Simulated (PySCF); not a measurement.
PySCF job for Al(F)2(OH)(AsH3) (AlAsF₂H₄O), SMILES [AsH3].[OH][Al]([F])[F] (of its parts, which are bonded in the computed structure), neutral, multiplicity 1, TDA-PBE/def2-SVPD. Coordinates come from a ωB97X-D3(BJ)/def2-SVP optimisation. The geometry has at least one imaginary mode, so it is a saddle point at that level. The structure was generated by enumeration; whether it is a known compound was not checked. The values are those of a single conformer.

```python
import numpy as np
from pyscf import gto, scf, dft, tdscf

mol = gto.M(
    atom='''
    Al   -0.02777559    0.56493621    0.98899569
    F     1.52798996    0.32136994    1.55765745
    F    -1.21637406   -0.28973405    1.80151053
    O    -0.42328746    2.02730057    0.20080843
    H    -0.51861665    2.90078474    0.58197180
    As    0.04000815   -0.71573158   -1.20465337
    H     0.34028828   -2.18693802   -1.25262084
    H     1.01463420   -0.24008617   -2.24220347
    H    -1.21373548   -0.70191693   -2.02950924
    ''',
    basis='def2-SVPD',
    charge=0,
    spin=0,
    max_memory=1600,
    verbose=4,
)
mf = dft.RKS(mol, xc='pbe').density_fit(auxbasis='def2-universal-jkfit')
mf.grids.level = 3
mf.conv_tol = 1e-9
mf.max_cycle = 100
mf.kernel()
mf.grids = dft.Grids(mol).set(level=1).build(with_non0tab=True)  # coarser grid for the response kernel
td = tdscf.TDA(mf)
td.singlet = True
td.nstates = 10
td.conv_tol = 1e-4
td.positive_eig_threshold = 1e-6
td.kernel(x0=td.get_init_guess(mf, 15))
td.analyze()
tt = tdscf.TDA(mf)
tt.singlet = False
tt.nstates = 4
tt.conv_tol = 1e-4
tt.positive_eig_threshold = 1e-6
tt.kernel(x0=tt.get_init_guess(mf, 9))
tt.analyze(verbose=3)
```

Program output:

```
PySCF version 2.14.0

[INPUT] verbose = 4
[INPUT] num. atoms = 9
[INPUT] num. electrons = 76
[INPUT] charge = 0
[INPUT] spin (= nelec alpha-beta = 2S) = 0
[INPUT] symmetry False subgroup None
[INPUT] Mole.unit = angstrom
[INPUT] Symbol           X                Y                Z      unit          X                Y                Z       unit  Magmom
[INPUT]  1 Al    -0.027775590000   0.564936210000   0.988995690000 AA   -0.052488258048   1.067574714750   1.868930992475 Bohr   0.0
[INPUT]  2 F      1.527989960000   0.321369940000   1.557657450000 AA    2.887482545485   0.607301171268   2.943545976388 Bohr   0.0
[INPUT]  3 F     -1.216374060000  -0.289734050000   1.801510530000 AA   -2.298613838425  -0.547518003461   3.404361512220 Bohr   0.0
[INPUT]  4 O     -0.423287460000   2.027300570000   0.200808430000 AA   -0.799897371363   3.831042849475   0.379472936204 Bohr   0.0
[INPUT]  5 H     -0.518616650000   2.900784740000   0.581971800000 AA   -0.980043432139   5.481688704918   1.099767314220 Bohr   0.0
[INPUT]  6 As     0.040008150000  -0.715731580000  -1.204653370000 AA    0.075604446251  -1.352536664902  -2.276464944334 Bohr   0.0
[INPUT]  7 H      0.340288280000  -2.186938020000  -1.252620840000 AA    0.643051652599  -4.132713909199  -2.367110325523 Bohr   0.0
[INPUT]  8 H      1.014634200000  -0.240086170000  -2.242203470000 AA    1.917380754617  -0.453697107596  -4.237150473849 Bohr   0.0
[INPUT]  9 H     -1.213735480000  -0.701916930000  -2.029509240000 AA   -2.293627644868  -1.326430759896  -3.835216630874 Bohr   0.0

nuclear repulsion = 443.294276103653
number of shells = 67
number of NR pGTOs = 261
number of NR cGTOs = 163
basis = def2-SVPD
ecp = {}


******** <class 'pyscf.df.df_jk.DFRKS'> ********
method = DFRKS
initial guess = minao
damping factor = 0
level_shift factor = 0
DIIS = <class 'pyscf.scf.diis.CDIIS'>
diis_start_cycle = 1
diis_space = 8
diis_damp = 0
SCF conv_tol = 1e-09
SCF conv_tol_grad = None
SCF max_cycles = 100
direct_scf = False
XC library pyscf.dft.libxc version 7.1.2
    S. Lehtola, C. Steigemann, M. J. T. Oliveira, and M. A. L. Marques,  SoftwareX 7, 1–5 (2018)
XC functionals = pbe
    J. P. Perdew, K. Burke, and M. Ernzerhof,  Phys. Rev. Lett. 77, 3865 (1996)
    J. P. Perdew, K. Burke, and M. Ernzerhof,  Phys. Rev. Lett. 78, 1396 (1997)
    J. P. Perdew, K. Burke, and M. Ernzerhof,  Phys. Rev. Lett. 77, 3865 (1996)
    J. P. Perdew, K. Burke, and M. Ernzerhof,  Phys. Rev. Lett. 78, 1396 (1997)
radial grids:
    Treutler-Ahlrichs [JCP 102, 346 (1995); DOI:10.1063/1.469408] (M4) radial grids

becke partition: Becke, JCP 88, 2547 (1988); DOI:10.1063/1.454033
pruning grids: <function nwchem_prune>
grids dens level: 3
symmetrized grids: False
atomic radii adjust function: <function treutler_atomic_radii_adjust>
small_rho_cutoff = 0
Set gradient conv threshold to 3.16228e-05
Initial guess from minao.
tot grids = 121448
init E= -2753.88889450049
  HOMO = -0.336227940445448  LUMO = -0.0801464395245932  gap/eV = 6.96833
cycle= 1 E= -2754.28464748805  delta_E= -0.396  |g|= 1.19  |ddm|= 3.66
  HOMO = -0.0638464142545674  LUMO = -0.0497567727584585  gap/eV = 0.38340
cycle= 2 E= -2752.50283173868  delta_E= 1.78  |g|= 3.11  |ddm|= 3.26
  HOMO = -0.282680798333581  LUMO = -0.052669140356695  gap/eV = 6.25894
cycle= 3 E= -2754.5205500232  delta_E= -2.02  |g|=  0.3  |ddm|= 2.51
  HOMO = -0.244935775449413  LUMO = -0.0503948021780131  gap/eV = 5.29373
cycle= 4 E= -2754.52309719111  delta_E= -0.00255  |g|= 0.308  |ddm|= 0.71
  HOMO = -0.26260167966506  LUMO = -0.0532528487457144  gap/eV = 5.69667
cycle= 5 E= -2754.53973611726  delta_E= -0.0166  |g|= 0.0503  |ddm|= 0.258
  HOMO = -0.262946688613488  LUMO = -0.0508393205483022  gap/eV = 5.77174
cycle= 6 E= -2754.54019576241  delta_E= -0.00046  |g|= 0.00915  |ddm|= 0.0564
  HOMO = -0.264955606220302  LUMO = -0.0507997115513403  gap/eV = 5.82748
cycle= 7 E= -2754.54021594965  delta_E= -2.02e-05  |g|= 0.00308  |ddm|= 0.0152
  HOMO = -0.265069816205881  LUMO = -0.0507578399269738  gap/eV = 5.83173
cycle= 8 E= -2754.54021863909  delta_E= -2.69e-06  |g|= 0.000879  |ddm|= 0.0053
  HOMO = -0.265117175862834  LUMO = -0.0507808126148629  gap/eV = 5.83239
cycle= 9 E= -2754.54021873802  delta_E= -9.89e-08  |g|= 0.000396  |ddm|= 0.00106
  HOMO = -0.265144351913978  LUMO = -0.050784458297866  gap/eV = 5.83303
cycle= 10 E= -2754.5402187636  delta_E= -2.56e-08  |g|= 0.000164  |ddm|= 0.000434
  HOMO = -0.265141950785123  LUMO = -0.0507791527842837  gap/eV = 5.83311
cycle= 11 E= -2754.54021876786  delta_E= -4.26e-09  |g|= 3.1e-05  |ddm|= 0.000197
  HOMO = -0.265138715025123  LUMO = -0.0507798173312357  gap/eV = 5.83300
cycle= 12 E= -2754.54021876806  delta_E= -1.97e-10  |g|= 4.39e-06  |ddm|= 5.78e-05
  HOMO = -0.265139053094453  LUMO = -0.0507795488722297  gap/eV = 5.83302
Extra cycle  E= -2754.54021876807  delta_E= -1.32e-11  |g|= 6.24e-06  |ddm|= 1.9e-05
converged SCF energy = -2754.54021876807
tot grids = 39352
Overwritten attributes  positive_eig_threshold  of <class 'pyscf.tdscf.rks.TDA'>


******** <class 'pyscf.tdscf.rks.TDA'> for <class 'pyscf.df.df_jk.DFRKS'> ********
nstates = 10 singlet
deg_eia_thresh = 1.000e-03
wfnsym = None
conv_tol = 0.0001
eigh lindep = 1e-12
eigh level_shift = 0
eigh max_cycle = 100


Excitation energies (eV)
[5.86407978 5.92457864 6.00868969 6.49099245 6.5008674  6.66277059
 6.98540816 6.99953758 7.22838642 7.24632507]

** Singlet excitation energies and oscillator strengths **
Excited State   1:      5.86408 eV    211.43 nm  f=0.0049
      38 -> 39       -0.68279
      38 -> 41        0.17798
Excited State   2:      5.92458 eV    209.27 nm  f=0.0054
      38 -> 40       -0.70251
Excited State   3:      6.00869 eV    206.34 nm  f=0.0059
      38 -> 39       -0.17511
      38 -> 41       -0.68276
Excited State   4:      6.49099 eV    191.01 nm  f=0.0189
      37 -> 39       -0.68599
Excited State   5:      6.50087 eV    190.72 nm  f=0.0014
      37 -> 40       -0.69301
Excited State   6:      6.66277 eV    186.09 nm  f=0.0190
      36 -> 39        0.13017
      37 -> 41       -0.67655
Excited State   7:      6.98541 eV    177.49 nm  f=0.1732
      36 -> 39       -0.65071
      37 -> 41       -0.11011
      38 -> 42        0.18319
Excited State   8:      6.99954 eV    177.13 nm  f=0.0239
      36 -> 39        0.17383
      38 -> 42        0.67659
Excited State   9:      7.22839 eV    171.52 nm  f=0.0108
      35 -> 39       -0.40141
      36 -> 40        0.52854
      36 -> 41        0.14381
Excited State  10:      7.24633 eV    171.10 nm  f=0.0145
      32 -> 41        0.10979
      35 -> 39       -0.20481
      35 -> 40        0.27406
      36 -> 41       -0.58460

** Transition electric dipole moments (AU) **
state          X           Y           Z        Dip. S.      Osc.
  1         0.1749      0.0068     -0.0571      0.0339      0.0049
  2         0.0062      0.1900      0.0297      0.0370      0.0054
  3         0.1886     -0.0404     -0.0521      0.0399      0.0059
  4         0.0599     -0.0386      0.3372      0.1188      0.0189
  5        -0.0632     -0.0041      0.0679      0.0086      0.0014
  6        -0.0286      0.2553      0.2242      0.1163      0.0190
  7        -0.1046      0.5458      0.8387      1.0122      0.1732
  8        -0.2507     -0.2044     -0.1861      0.1392      0.0239
  9         0.2428     -0.0421      0.0069      0.0608      0.0108
 10        -0.0551      0.2587     -0.1081      0.0816      0.0145

** Transition velocity dipole moments (imaginary part, AU) **
state          X           Y           Z        Dip. S.      Osc.
  1         0.0306      0.0004     -0.0099      0.0010      0.0032
  2         0.0015      0.0266      0.0036      0.0007      0.0022
  3         0.0416     -0.0009     -0.0111      0.0019      0.0056
  4         0.0100     -0.0057      0.0665      0.0046      0.0127
  5        -0.0030      0.0001      0.0130      0.0002      0.0005
  6         0.0026      0.0154      0.0556      0.0033      0.0091
  7        -0.0237      0.1153      0.1912      0.0504      0.1309
  8        -0.0599     -0.0439     -0.0432      0.0074      0.0191
  9        -0.0134     -0.0073     -0.0004      0.0002      0.0006
 10        -0.0111      0.0072      0.0001      0.0002      0.0004

** Transition magnetic dipole moments (imaginary part, AU) **
state          X           Y           Z
  1         0.0508     -0.0290      0.3639
  2        -0.0069     -0.0051      0.0566
  3         0.0643      0.0322      0.2757
  4        -0.3994     -0.0806      0.0774
  5        -0.0845     -0.0396     -0.1007
  6        -0.5512     -0.1114      0.0572
  7         0.1005      0.0293     -0.1166
  8        -0.0731     -0.0141     -0.4353
  9        -0.0576      0.2780     -0.0374
 10        -0.0437      0.1120     -0.0032


******** <class 'pyscf.tdscf.rks.TDA'> for <class 'pyscf.df.df_jk.DFRKS'> ********
nstates = 4 triplet
deg_eia_thresh = 1.000e-03
wfnsym = None
conv_tol = 0.0001
eigh lindep = 1e-12
eigh level_shift = 0
eigh max_cycle = 100


Excitation energies (eV)
[5.77127174 5.85594355 5.91595393 6.35472795]

** Triplet excitation energies and oscillator strengths **
Excited State   1:      5.77127 eV    214.83 nm  f=0.0000
Excited State   2:      5.85594 eV    211.72 nm  f=0.0000
Excited State   3:      5.91595 eV    209.58 nm  f=0.0000
Excited State   4:      6.35473 eV    195.11 nm  f=0.0000
```

The run converged.

Cost: roughly 110 core-seconds.
